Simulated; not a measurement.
Program: an electronic-structure code. Geometries: PBE0-D4/def2-TZVP. ΔE: electronic, gas phase. CBS: MP2 limit from def2 TZ/QZ plus the TZ coupled-cluster correction, frozen cores. DFT in def2-TZVPP. Elements past krypton have def2 core potentials. For Sn outer-core shells are correlated without core-valence functions, which leaves a few kJ/mol of doubt a bond. One conformer a species, not always the lowest.

`[SiH3][SnH2][SiH3]` + `C[SiH2][SiH](O)F` → `O[SiH](F)[SiH2][SiH3]` + `[CH3][SnH2][SiH3]`  (redistribution)

```
        level  ΔE (eV)
       B97M-V     0.35
CCSD/def2-SVP     0.44
```

Task: What does CCSD(T)/CBS give? (Estimate.)

Result: Computed: +0.39 eV. The listed levels differ from it by -0.04, 0.05 eV.

Largest T1 diagnostic among the species: 0.013.

In def2-TZVPP, CCSD(T) changes the Hartree–Fock value by −0.10 eV (the triples alone add −0.02 eV) and MP2 changes it by −0.06 eV. From r2SCAN to r2SCAN0 (25 % exact exchange), in def2-TZVPP and without D4, ΔE moves by +0.03 eV. Leaving LDA and LC-ωPBE aside and taking each functional with its dispersion term where it has one, the values, not all of them listed here, spread over 0.11 eV, from B97M-V to BHLYP-D4. LDA lies +0.04 eV from PBE without D4.

CCSD(T)/CBS has its own doubt, a few kJ/mol and more with outer-core shells, so smaller differences from it don't rank the levels.

Wall-clock times of runs on species here (11 to 12 atoms): PBE0-D4/def2-TZVPP single point (4 runs), 2 to 6 s each; PBE0-D4/def2-TZVP vibrational analysis (4 runs), 85 s to 4.6 min each. They ran on 4 threads of Arm Neoverse N1 or Intel Xeon Platinum 8375C (where recorded). Some hosts were shared, and the program was a development build.
